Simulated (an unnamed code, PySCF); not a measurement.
B(Cl)3(NH3) (BCl3H3N), SMILES ClB(Cl)Cl.N (of its parts, which are bonded in the computed structure), neutral, multiplicity 1. Atoms are numbered in the order given.

```xyz
8

B      0.0000     0.0000    -0.1026
Cl    -1.5313     0.8841     0.3630
Cl     1.5313     0.8841     0.3630
Cl     0.0000    -1.7682     0.3630
N      0.0000     0.0000    -1.7219
H      0.8329    -0.4809    -2.0713
H      0.0000     0.9617    -2.0713
H     -0.8329    -0.4809    -2.0713
```
Charge 0, spin multiplicity 1.

Geometry: PBE0-D3(BJ)/def2-SVP. The structure was generated by enumeration; whether it is a known compound was not checked.

Two levels are set side by side: PBE-D3(BJ)/def2-SVP (unnamed code) and PBE0-D3(BJ)/def2-SVP (unnamed code). Each level has its own optimised geometry; the coordinates shown are those of the second. Frequencies come from the Hessian of PySCF at each geometry. Differences are taken from unrounded values.

```csv
quantity,PBE0-D3(BJ)
mean bond length (Å),1.454
bond B1–Cl2 (Å),1.828
bond B1–Cl3 (Å),1.828
bond B1–Cl4 (Å),1.828
bond B1–N5 (Å),1.619
bond N5–H6 (Å),1.023
bond N5–H7 (Å),1.023
bond N5–H8 (Å),1.023
highest harmonic wavenumber (cm⁻¹),3592
mean harmonic wavenumber (cm⁻¹),1184
zero-point energy (kcal/mol),30.46
```

### Question
What does PBE-D3(BJ) give, and how far is it from PBE0-D3(BJ)? (An estimate is asked for; the answer gives what the named calculation found.)

### Answer

| quantity | PBE-D3(BJ) | PBE-D3(BJ) minus PBE0-D3(BJ) |
|---|---|---|
| mean bond length (Å) | 1.464 | 0.011 |
| bond B1–Cl2 (Å) | 1.839 | 0.011 |
| bond B1–Cl3 (Å) | 1.839 | 0.011 |
| bond B1–Cl4 (Å) | 1.839 | 0.011 |
| bond B1–N5 (Å) | 1.636 | 0.017 |
| bond N5–H6 (Å) | 1.032 | 0.009 |
| bond N5–H7 (Å) | 1.032 | 0.009 |
| bond N5–H8 (Å) | 1.032 | 0.009 |
| highest harmonic wavenumber (cm⁻¹) | 3468 | -124 |
| mean harmonic wavenumber (cm⁻¹) | 1138 | -46 |
| zero-point energy (kcal/mol) | 29.28 | -1.18 |

GGA bonds tend to be longer and softer than those of functionals with exact exchange. Differences between two approximate levels are no errors against the true value.
